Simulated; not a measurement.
Cd38+, configuration [Ne]. Method: scalar-relativistic Kohn-Sham, BP86, spin-polarised, spherical densities, finite nucleus; Fermi nuclear charge, rms radius 4.6087 fm; computed with a radial shooting solver on a logarithmic mesh with Libxc functionals.

Unscreened Slater integrals over Kohn-Sham orbitals (hartree). They are taken over the spin-up orbitals.

\begin{tabular}{lr}
integral & value \\ \hline
F0(2p,2p) & 8.1166 \\
F2(2p,2p) & 3.8635 \\
F0(2p,2s) & 7.4334 \\
G1(2p,2s) & 4.2152 \\
F0(2p,1s) & 11.024 \\
G1(2p,1s) & 2.0802 \\
F0(2s,2s) & 7.0032 \\
F0(2s,1s) & 9.8498 \\
G0(2s,1s) & 0.97460 \\
F0(1s,1s) & 31.055 \\
\end{tabular}

Cost: the calculation behind this took 0.17 s (wall time) on one thread (processor not recorded).
